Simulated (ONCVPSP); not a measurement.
Debugging a pseudopotential input (berkelium (Bk), ONCVPSP 4.0.1)

Command:

```bash
oncvpsp.x < Bk.dat > Bk.out
```

Input:

```
# ATOM AND REFERENCE CONFIGURATION
# atsym  z   nc   nv     iexc    psfile
  Bk 97.00   13    4        4      upf
#
#   n    l    f
    1    0    2.00
    2    0    2.00
    2    1    6.00
    3    0    2.00
    3    1    6.00
    3    2   10.00
    4    0    2.00
    4    1    6.00
    4    2   10.00
    4    3   14.00
    5    0    2.00
    5    1    6.00
    5    2   10.00
    5    3    9.00
    6    0    2.00
    6    1    6.00
    7    0    0.50
#
# PSEUDOPOTENTIAL AND OPTIMIZATION
# lmax
    3
#
#   l,   rc,      ep,       ncon, nbas, qcut
    0    2.50    0.00    3    5    5.80
    1    2.30    0.00    5    9    5.40
    2    2.25    0.23    3    7    4.80
    3    1.50    0.00    4    9   13.70
#
# LOCAL POTENTIAL
# lloc, lpopt,  rc(5),   dvloc0
    3    5    1.50    0.00
#
# VANDERBILT-KLEINMAN-BYLANDER PROJECTORs
# l, nproj, debl
    0    2    2.30
    1    2    0.30
    2    1    2.60
    3    0    1.30
#
# MODEL CORE CHARGE
# icmod, fcfact, rcfact
    3    3.50    1.45
#
# LOG DERIVATIVE ANALYSIS
# epsh1, epsh2, depsh
   -4.00    5.00    0.02
#
# OUTPUT GRID
# rlmax, drl
    6.00    0.01
#
# TEST CONFIGURATIONS
# ncnf
    4
# nvcnf
#   n    l    f
    4
    5    3    9.00
    6    0    2.00
    6    1    6.00
    7    0    2.00
#
    4
    5    3    9.00
    6    0    2.00
    6    1    6.00
    7    0    1.00
#
    4
    5    3    9.00
    6    0    2.00
    6    1    6.00
    7    0    0.00
#
    5
    5    3    9.00
    6    0    2.00
    6    1    6.00
    7    0    1.00
    7    1    1.00
#
```

This is an input that runs to its end, with one change: nbas of l = 0 set to 5. The unchanged file is no sound one. Note: ghosts flagged at negative energy: s at -240.8 eV, p at -67.7 eV, d at -25.8 eV; no localised positive-energy state flagged. A true bound ghost makes a file unfit for plane-wave use.

Problem. How does the run end?

Solution. The program refuses the input: "test_data: must have ncon+3 <= nbas <= ncon+5, l= 0".

```
ONCVPSP  (Optimized Norm-Conservinng Vanderbilt PSeudopotential)
scalar-relativistic version 4.0.1

test_data: must have ncon+3 <= nbas <= ncon+5, l=   0
 for nproj=2
ERROR: test_data found   1 ERROR; stopping
```
